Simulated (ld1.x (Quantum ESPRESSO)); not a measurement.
## LDA (PZ) TM dataset for Pa (Z = 91), scalar-relativistic all-electron reference.

Pa (Z = 91), norm-conserving Troullier–Martins (Kleinman–Bylander form), made with ld1.x (Quantum ESPRESSO) 7.5 (LDA (PZ), scalar-relativistic). Core [Xe] 4f14 5d10, reference 5f2 6s2 6p6 6d1.5 7s1.5 7p0. Waves: 6s (bound): rc 2.35 bohr; 6p (bound): rc 1.85 bohr; 6d (bound): rc 3.85 bohr; 5f (bound): rc 1.50 bohr. Local part: all-electron potential smoothed inside 2.75 bohr (lloc = -1). Core correction: none.

Occupied shells without a wave of their own: 7s. They enter only through the test configuration that unscreens the potential.

Poles of the logarithmic derivatives, all-electron (AE) and pseudo (PS). s: poles at 0.4, 4.1 (AE) and 0.7 (PS) Ry. p: poles at -1.6, 1.3 (AE) and -1.6, 1.5 (PS) Ry. d: poles at 0.1, 2.8 (AE) and 0.1, 2.7 (PS) Ry. f: poles at -0.1, 1.9 (AE) and -0.1, 2.0 (PS) Ry. Test radius 4.19 bohr.

* Cutoffs needed: 90 Ry and 110 Ry (the cutoffs (Ry, on a coarse ladder) from which the occupation-weighted sum of valence levels, in a spherical-Bessel basis at the reference potential, stays within 10 and 1 mRy of its value at 400 Ry)
* Ghost test: ghost state, extra bound levels that the all-electron valence spectrum of the same l lacks: p at -433.7 eV; a true bound ghost makes a file unfit for plane-wave use (spherical-Bessel basis up to 400 Ry, 20 bohr box)
* Configuration tests: 1 of 9 tests not solved or not reliable

Cost: the run behind this needed 5.6 s (wall time) on one thread (processor not recorded).
